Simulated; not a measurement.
Compare A (`[CH3][Al]1[CH2][S]1`) with its isomer B (`[CH2]1C[S][AlH]1`).

Isolated molecules relaxed with PBE0-D4/def2-TZVP; ΔE leaves out vibrations. CBS: MP2 limit from def2 TZ/QZ plus the TZ coupled-cluster correction, frozen cores. DFT in def2-TZVPP.

Problem. Which is lower in electronic energy at CCSD(T)/CBS, and by how much? (Best estimate.)

Solution. Computed: B, by 4.9 kcal/mol.

Problem. Give E(B) − E(A) in kcal/mol with PBE-D4, CCSD(T)/def2-TZVPP, LDA (SPW92), ωB97M-V, HF/def2-TZVPP, CCSD(T)/def2-SVP, r2SCAN-D4. (An estimate is asked.)

Solution. The program gave: PBE-D4 -4.4, CCSD(T)/def2-TZVPP -5.3, LDA (SPW92) -6.3, ωB97M-V -5.1, HF/def2-TZVPP -6.2, CCSD(T)/def2-SVP -7.7, r2SCAN-D4 -3.5. None reverses the order clearly.

Problem. Does the order hold for the free energy at 298.15 K (harmonic terms from PBE0-D4)? (An estimate is asked.)

Solution. The program gave: Yes: G(B) − G(A) = -3.8 kcal/mol. Modes under 60 cm⁻¹, often nearly free rotors, make the harmonic entropy too high.

Largest T1 diagnostic: 0.012.

From r2SCAN to r2SCAN0 (25 % exact exchange), in def2-TZVPP and without D4, E(B) − E(A) moves by −1.0 kcal/mol. Leaving LDA and LC-ωPBE aside and taking each functional with its dispersion term where it has one, the values, not all of them listed here, spread over 2.8 kcal/mol, from ωB97X-V to r2SCAN-D4. LDA lies −2.7 kcal/mol from PBE without D4.

Wall-clock times of runs on species here (9 atoms): CCSD(T)/def2-SVP single point (2 runs), 2 to 3.6 s each; PBE0-D4/def2-TZVPP single point (2 runs), 3.1 to 4.2 s each; wB97M-V/def2-TZVPP single point (2 runs), 12 to 16 s each; PBE0-D4/def2-TZVP vibrational analysis (2 runs), 1.9 to 3.3 min each. They ran on 2 threads of AMD EPYC 7R13 or Arm Neoverse V2. The hosts were shared, so the times are rough. The program was a development build.
